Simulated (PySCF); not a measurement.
PySCF job for Al(F)(Me)2(NH3) (C2H9AlFN), SMILES N.[CH3][Al]([CH3])[F] (of its parts, which are bonded in the computed structure), neutral, multiplicity 1, PBE-D3(BJ)/def2-SVP. The structure is a stationary point at PBE-D3(BJ)/def2-SVP. A frequency run showed that this geometry is not a minimum. The structure was generated by enumeration; whether it is a known compound was not checked.

```python
import numpy as np
from pyscf import gto, scf, dft, df
from pyscf.hessian import thermo

mol = gto.M(
    atom='''
    Al   -0.14319123    0.16074410    0.14718700
    F     0.52766966    1.68017424   -0.27009847
    C     0.38266674   -0.52541425    1.92462911
    H    -0.16515942    0.00333833    2.73454759
    H     1.46454738   -0.37931584    2.13594156
    H     0.16141847   -1.60728702    2.05878425
    C    -1.91979760   -0.21534010   -0.63288224
    H    -2.71982332    0.33123375   -0.08805035
    H    -2.19688180   -1.29174901   -0.58829006
    H    -1.99560110    0.10303161   -1.69564041
    N     1.10785920   -0.93730194   -1.10906557
    H     1.00545562   -1.95766086   -1.01632492
    H     2.09341191   -0.70815718   -0.91450245
    H     0.93286222   -0.69903578   -2.09603244
    ''',
    basis='def2-SVP',
    charge=0,
    spin=0,
    max_memory=1600,
    verbose=3,
)
mf = dft.RKS(mol, xc='pbe').density_fit(auxbasis='def2-universal-jkfit')
mf.disp = 'd3bj'
mf.grids.level = 3
mf.conv_tol = 1e-11
mf.max_cycle = 100
mf.kernel()

# [left out here: the lines that compute and print the analytic Hessian (its translational invariance restored by hand, since the grid's response is missing), thermochemistry and intensities]
```

Program output:

```
converged SCF energy = -478.109878082795

WARN: DFTD3 does not support analytical Hessian, using finite difference


WARN: Mole.unit (angstrom) is changed to Bohr

Mode                                 0                   1                   2
Irrep
Freq [cm^-1]                      -37.6725             98.5402            104.9840
Reduced mass [au]                   1.0234              1.0327              1.0387
Force const [Dyne/A]               -0.0009              0.0059              0.0067
Char temp [K]                     -54.2024            141.7774            151.0486
Normal mode                   x     y     z       x     y     z       x     y     z
       0  Al                -0.01 -0.00 -0.00   -0.00 -0.00 -0.00   -0.00 -0.01  0.00
       1   F                 0.01 -0.01  0.01   -0.00 -0.00 -0.01   -0.02  0.01  0.02
       2   C                -0.01 -0.01 -0.00    0.01 -0.02 -0.01    0.02 -0.01 -0.01
       3   H                 0.03  0.04 -0.00   -0.29 -0.33 -0.01    0.31  0.25  0.02
       4   H                 0.00 -0.07 -0.03   -0.07  0.33  0.14    0.09 -0.35 -0.17
       5   H                -0.08  0.01  0.02    0.37 -0.12 -0.18   -0.32  0.07  0.13
       6   C                -0.01  0.02 -0.01   -0.01  0.03  0.02    0.00 -0.01 -0.01
       7   H                -0.01 -0.03  0.03    0.05  0.34 -0.20    0.05  0.32 -0.28
       8   H                 0.01  0.01 -0.06   -0.20  0.09  0.35   -0.18  0.06  0.35
       9   H                -0.02  0.07  0.01    0.09 -0.30 -0.09    0.14 -0.37 -0.13
      10   N                 0.01  0.01  0.00    0.01  0.00  0.01    0.01  0.02 -0.00
      11   H                 0.42  0.00  0.39    0.08  0.00  0.07    0.02  0.02 -0.01
      12   H                -0.03  0.45 -0.35    0.00  0.07 -0.03    0.01  0.03  0.01
      13   H                -0.35 -0.41 -0.04   -0.03 -0.06 -0.00    0.02  0.03 -0.00
Mode                                 3                   4                   5
Irrep
Freq [cm^-1]                      127.2473            130.6554            163.4385
Reduced mass [au]                   2.7177              2.4771              2.4945
Force const [Dyne/A]                0.0259              0.0249              0.0393
Char temp [K]                     183.0805            187.9840            235.1517
Normal mode                   x     y     z       x     y     z       x     y     z
       0  Al                -0.01  0.02  0.00    0.02  0.00  0.03    0.04  0.07 -0.03
       1   F                -0.06  0.06  0.05    0.03  0.01  0.06    0.02  0.08 -0.00
       2   C                 0.11 -0.02 -0.05   -0.01  0.07  0.06   -0.08 -0.07 -0.05
       3   H                 0.17 -0.08  0.03   -0.08  0.08  0.00   -0.10 -0.11 -0.03
       4   H                 0.12  0.02 -0.15   -0.03  0.14  0.10   -0.08 -0.19  0.07
       5   H                 0.18 -0.04 -0.07    0.04  0.06  0.10   -0.19 -0.06 -0.18
       6   C                 0.03  0.02 -0.09    0.07 -0.07 -0.06    0.03 -0.08  0.07
       7   H                -0.02 -0.00 -0.13   -0.00 -0.05 -0.19    0.01 -0.12  0.09
       8   H                 0.03  0.02 -0.16    0.10 -0.07 -0.00    0.15 -0.11  0.20
       9   H                 0.11  0.07 -0.08    0.16 -0.16 -0.10   -0.10 -0.19  0.05
      10   N                -0.04 -0.09  0.07   -0.11 -0.01 -0.09   -0.02 -0.04  0.01
      11   H                -0.13 -0.07  0.21   -0.14 -0.00 -0.10   -0.12 -0.02  0.13
      12   H                -0.02 -0.15  0.05   -0.06 -0.06 -0.26    0.01 -0.12 -0.03
      13   H                -0.01 -0.21  0.04   -0.27  0.02 -0.06   -0.02 -0.14 -0.01
Mode                                 6                   7                   8
Irrep
Freq [cm^-1]                      201.9314            209.6534            395.7877
Reduced mass [au]                   3.2278              3.9029              4.2954
Force const [Dyne/A]                0.0775              0.1011              0.3964
Char temp [K]                     290.5344            301.6446            569.4505
Normal mode                   x     y     z       x     y     z       x     y     z
       0  Al                -0.05  0.05  0.05   -0.05  0.01 -0.06   -0.06  0.06  0.06
       1   F                 0.08 -0.04 -0.07    0.10 -0.01  0.11    0.01  0.01 -0.00
       2   C                 0.03 -0.05 -0.01    0.02  0.07 -0.06   -0.00  0.00  0.03
       3   H                 0.12 -0.17  0.12    0.05  0.10 -0.06    0.05 -0.07  0.12
       4   H                 0.06 -0.08 -0.11    0.03  0.17 -0.15    0.01 -0.02 -0.04
       5   H                 0.06 -0.07 -0.14    0.11  0.06  0.04    0.01 -0.01 -0.06
       6   C                 0.00 -0.05 -0.04   -0.07 -0.06  0.01   -0.03  0.01  0.00
       7   H                -0.13 -0.14 -0.15   -0.07 -0.09  0.04   -0.12 -0.05 -0.07
       8   H                 0.13 -0.09 -0.04    0.02 -0.08  0.10    0.06 -0.02 -0.00
       9   H                 0.09 -0.10 -0.06   -0.18 -0.14 -0.01    0.03 -0.03 -0.01
[...]
       6   C                 0.00  0.04 -0.02   -0.00  0.00  0.00   -0.00  0.00  0.00
       7   H                -0.02 -0.36  0.34    0.01  0.01 -0.01    0.00 -0.01  0.01
       8   H                -0.27  0.10  0.04    0.01 -0.00 -0.01   -0.01  0.00 -0.00
       9   H                 0.28 -0.25 -0.11   -0.01 -0.00  0.00    0.01 -0.01 -0.01
      10   N                -0.00 -0.00  0.00    0.04 -0.01  0.04    0.03  0.05 -0.02
      11   H                -0.01 -0.00  0.00   -0.53  0.00 -0.49    0.16 -0.00 -0.28
      12   H                -0.00  0.03 -0.02   -0.06  0.49 -0.09   -0.01 -0.32  0.52
      13   H                 0.02  0.02  0.00    0.03 -0.40 -0.06   -0.53 -0.42 -0.02
Mode                                27                  28                  29
Irrep
Freq [cm^-1]                     2948.4651           2950.1358           3037.2202
Reduced mass [au]                   1.0376              1.0374              1.0998
Force const [Dyne/A]                5.3147              5.3197              5.9773
Char temp [K]                    4242.1848           4244.5886           4369.8836
Normal mode                   x     y     z       x     y     z       x     y     z
       0  Al                 0.00 -0.00  0.00    0.00  0.00 -0.00    0.00 -0.00  0.00
       1   F                -0.00  0.00 -0.00   -0.00 -0.00  0.00   -0.00  0.00 -0.00
       2   C                -0.01  0.01 -0.03    0.01 -0.02  0.03    0.03  0.05  0.01
       3   H                -0.18  0.17  0.24    0.19 -0.19 -0.26    0.10 -0.08 -0.14
       4   H                 0.38  0.06  0.06   -0.42 -0.06 -0.07   -0.33 -0.04 -0.06
       5   H                -0.09 -0.40  0.04    0.09  0.43 -0.04   -0.09 -0.47  0.06
       6   C                -0.03 -0.01 -0.02   -0.03 -0.01 -0.01    0.00 -0.06  0.02
       7   H                 0.26 -0.19 -0.19    0.24 -0.18 -0.18   -0.15  0.09  0.11
       8   H                 0.10  0.43 -0.02    0.09  0.39 -0.02    0.14  0.54 -0.02
       9   H                 0.01 -0.13  0.41    0.01 -0.12  0.38   -0.03  0.11 -0.39
      10   N                -0.00  0.00 -0.00   -0.00  0.00  0.00   -0.00  0.00 -0.00
      11   H                -0.00 -0.00 -0.00   -0.00 -0.00  0.00   -0.00 -0.00 -0.00
      12   H                 0.00  0.00  0.00   -0.00 -0.00  0.00   -0.00  0.00  0.00
      13   H                 0.00 -0.00  0.00   -0.00  0.00  0.00    0.00 -0.00 -0.00
Mode                                30                  31                  32
Irrep
Freq [cm^-1]                     3038.1260           3042.7058           3043.1084
Reduced mass [au]                   1.0996              1.0986              1.0982
Force const [Dyne/A]                5.9800              5.9923              5.9919
Char temp [K]                    4371.1869           4377.7761           4378.3554
Normal mode                   x     y     z       x     y     z       x     y     z
       0  Al                -0.00 -0.00  0.00    0.00 -0.00  0.00    0.00 -0.00 -0.00
       1   F                 0.00  0.00 -0.00   -0.00  0.00 -0.00   -0.00  0.00  0.00
       2   C                -0.03 -0.05 -0.01    0.05 -0.02 -0.02    0.05 -0.03 -0.03
       3   H                -0.10  0.07  0.13   -0.25  0.25  0.39   -0.27  0.27  0.41
       4   H                 0.41  0.05  0.08   -0.38 -0.06 -0.08   -0.36 -0.06 -0.08
       5   H                 0.11  0.54 -0.07    0.02  0.06 -0.01    0.03  0.11 -0.02
       6   C                -0.00 -0.05  0.03   -0.03  0.02  0.05    0.03 -0.02 -0.05
       7   H                -0.10  0.05  0.07    0.40 -0.27 -0.27   -0.40  0.27  0.26
       8   H                 0.12  0.46 -0.01   -0.03 -0.08  0.01    0.04  0.12 -0.02
       9   H                -0.03  0.10 -0.37   -0.03  0.12 -0.37    0.03 -0.11  0.33
      10   N                -0.00  0.00  0.00    0.00 -0.00  0.00   -0.00  0.00  0.00
      11   H                -0.00 -0.00  0.00    0.00  0.00  0.00   -0.00 -0.00  0.00
      12   H                 0.00  0.00 -0.00   -0.00 -0.00  0.00    0.00  0.00  0.00
      13   H                 0.00  0.00 -0.00    0.00  0.00 -0.00   -0.00  0.00 -0.00
Mode                                33                  34                  35
Irrep
Freq [cm^-1]                     3377.9817           3498.3997           3505.5447
Reduced mass [au]                   1.0290              1.0907              1.0908
Force const [Dyne/A]                6.9179              7.8647              7.8978
Char temp [K]                    4860.1636           5033.4182           5043.6983
Normal mode                   x     y     z       x     y     z       x     y     z
       0  Al                 0.00 -0.00 -0.00    0.00 -0.00  0.00    0.00  0.00 -0.00
       1   F                -0.00  0.00  0.00   -0.00  0.00 -0.00   -0.00 -0.00  0.00
       2   C                -0.00 -0.00  0.00   -0.00  0.00 -0.00    0.00 -0.00 -0.00
       3   H                -0.00  0.00  0.00    0.00 -0.00  0.00   -0.00  0.00  0.00
       4   H                -0.00 -0.00 -0.00    0.00  0.00 -0.00   -0.00 -0.00  0.00
       5   H                 0.00  0.00 -0.00   -0.00 -0.00  0.00    0.00  0.00 -0.00
       6   C                -0.00 -0.00  0.00   -0.00 -0.00 -0.00    0.00 -0.00 -0.00
       7   H                -0.00  0.00  0.00    0.00  0.00  0.00   -0.00  0.00  0.00
       8   H                 0.00  0.00 -0.00    0.00  0.00 -0.00   -0.00  0.00 -0.00
       9   H                 0.00  0.00 -0.00   -0.00 -0.00  0.00    0.00  0.00 -0.00
      10   N                 0.03 -0.02 -0.02    0.05  0.00  0.05    0.03  0.07 -0.03
      11   H                 0.07  0.54 -0.07    0.01 -0.01  0.01   -0.08 -0.78  0.07
      12   H                -0.55 -0.14 -0.13   -0.65 -0.16 -0.12   -0.35 -0.07 -0.08
      13   H                 0.12 -0.15  0.54   -0.11  0.16 -0.64    0.07 -0.08  0.37
temperature 298.1500 [K]
pressure 101325.00 [Pa]
Rotational constants [GHz] 3.02205 2.82961 2.66870
Symmetry number 1
Zero-point energy (ZPE) 0.10881 [Eh]   285674.880 [J/mol]
                           tot       elec      trans        rot        vib
Entropy [J/mol/K]       380.711      0.000    165.286    113.160    102.265
Cv [J/mol/K]            128.578      0.000     12.472     12.472    103.635
Cp [J/mol/K]            136.893      0.000     20.786     12.472    103.635
Internal energy [J/mol]                      3718.434   3718.434 302223.608
Internal energy [Eh]   -477.99193  -478.10988
Enthalpy [J/mol]                             6197.391   3718.434 302223.608
Enthalpy [Eh]          -477.99099
Gibbs free energy [J/mol]                  -43082.585 -30020.146 271733.211
Gibbs free energy [Eh] -478.03422
mode   freq/cm-1   IR/(km/mol)
   1      -37.67         0.064
   2       98.54         0.069
   3      104.98         0.150
   4      127.25         6.002
   5      130.66         6.162
   6      163.44         0.543
   7      201.93        22.184
   8      209.65         7.122
   9      395.79         8.500
  10      503.12         2.126
  11      526.81         1.465
  12      581.36        30.283
  13      582.00         3.846
  14      620.07         1.453
  15      667.62        18.044
  16      676.40       123.427
  17      714.16       201.369
  18      815.95       172.246
  19     1167.18        66.136
  20     1169.32        43.136
  21     1177.39       107.426
  22     1376.78         0.986
  23     1385.01         0.535
  24     1386.69         0.044
  25     1391.97         1.473
  26     1570.08        18.451
  27     1575.26        24.219
  28     2948.47        16.312
  29     2950.14         3.850
  30     3037.22         7.622
  31     3038.13        34.038
  32     3042.71         4.615
  33     3043.11        24.593
  34     3377.98        10.277
  35     3498.40        33.409
  36     3505.54        33.917
max |gradient| / (hartree/bohr): 0.00020048994207646587
APT charges: [ 1.4975 -0.6671 -0.4351  0.0093 -0.0198 -0.0079 -0.4348  0.0095 -0.0077
 -0.0202 -0.4887  0.1909  0.1877  0.1862]
```

Self-consistency was reached. The end point has an imaginary mode, so it is no minimum.

Cost: very roughly 4 core-minutes.
